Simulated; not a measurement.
Au3+, configuration [Xe] 4f14 5d8.

Calculated with a radial shooting solver on a logarithmic mesh with Libxc functionals: Dirac Kohn-Sham, OLYP, spin-unpolarised, spherical densities, point nucleus; open shells fill j = l - 1/2 first.

Energy parts (eV):
part                       energy
total                  -518444.39
kinetic                 595843.42
electron-nucleus      -1303350.60
Hartree                 199165.68
exchange-correlation    -10102.89

Orbitals (lengths in bohr, moments of r in powers of bohr; <r^-3> diverges for s and p1/2):
| orbital | occ. | eigenvalue (eV) | <r^4> | <r^-3> | <1/r> | <r^2> |
|---|---|---|---|---|---|---|
| 1s1/2 | 2 | -80686.15 | 4.246e-07 | - | 95.82 | 0.0003931 |
| 2s1/2 | 2 | -14261.86 | 0.00006182 | - | 23.55 | 0.005935 |
| 2p1/2 | 2 | -13676.38 | 0.00003677 | - | 23.49 | 0.004202 |
| 2p3/2 | 4 | -11840.92 | 0.00005696 | 20510 | 19.14 | 0.005389 |
| 3s1/2 | 2 | -3394.874 | 0.002249 | - | 8.641 | 0.03855 |
| 3p1/2 | 2 | -3132.175 | 0.001961 | - | 8.551 | 0.03515 |
| 3p3/2 | 4 | -2726.958 | 0.002708 | 4769 | 7.417 | 0.04157 |
| 3d3/2 | 4 | -2292.192 | 0.001795 | 833.7 | 7.317 | 0.03187 |
| 3d5/2 | 6 | -2205.000 | 0.001978 | 691.5 | 7.058 | 0.03361 |
| 4s1/2 | 2 | -765.5446 | 0.05053 | - | 3.657 | 0.1869 |
| 4p1/2 | 2 | -653.5745 | 0.05396 | - | 3.547 | 0.1907 |
| 4p3/2 | 4 | -556.2532 | 0.07390 | 1148 | 3.153 | 0.2234 |
| 4d3/2 | 4 | -373.3577 | 0.08832 | 180.1 | 2.951 | 0.2358 |
| 4d5/2 | 6 | -355.2073 | 0.09717 | 146.0 | 2.860 | 0.2474 |
| 5s1/2 | 2 | -144.4965 | 1.328 | - | 1.484 | 0.9579 |
| 4f5/2 | 6 | -120.2983 | 0.1787 | 30.44 | 2.486 | 0.2954 |
| 4f7/2 | 8 | -116.4615 | 0.1894 | 28.91 | 2.451 | 0.3039 |
| 5p1/2 | 2 | -108.0143 | 1.868 | - | 1.359 | 1.119 |
| 5p3/2 | 4 | -91.1940 | 2.681 | 195.3 | 1.217 | 1.339 |
| 5d3/2 | 4 | -41.7074 | 8.767 | 19.09 | 0.9299 | 2.279 |
| 5d5/2 | 4 | -39.8337 | 9.985 | 15.11 | 0.8983 | 2.428 |
| 6s1/2 | 0 | -33.0091 | 52.62 | - | 0.5553 | 6.006 |
| 6p1/2 | 0 | -25.2147 | 98.30 | - | 0.4669 | 8.224 |
| 6p3/2 | 0 | -23.2491 | 130.7 | 23.04 | 0.4271 | 9.568 |

The highest occupied level is 5d5/2 at -39.834 eV. The density falls to 0.001 e/bohr^3 at r = 3.29 bohr. Summed over all electrons, <r^2> = 37.30 bohr^2, which gives a Langevin (diamagnetic) susceptibility term of -29.5 x 10^-6 cm^3/mol. For comparison, the ionisation energy in NIST's Atomic Spectra Database is 45 eV (theoretical). In exact Kohn-Sham theory the highest level is minus the ionisation energy, but local and semilocal functionals leave it too shallow, through self-interaction and a potential that decays too fast; potentials with the right tail come closer.

Beside tabulated values, note that spin-unpolarised runs miss the spin-polarisation part of the exchange energy of open shells.

Cost: the calculation behind this took 0.19 s of wall time on one thread (processor not recorded).
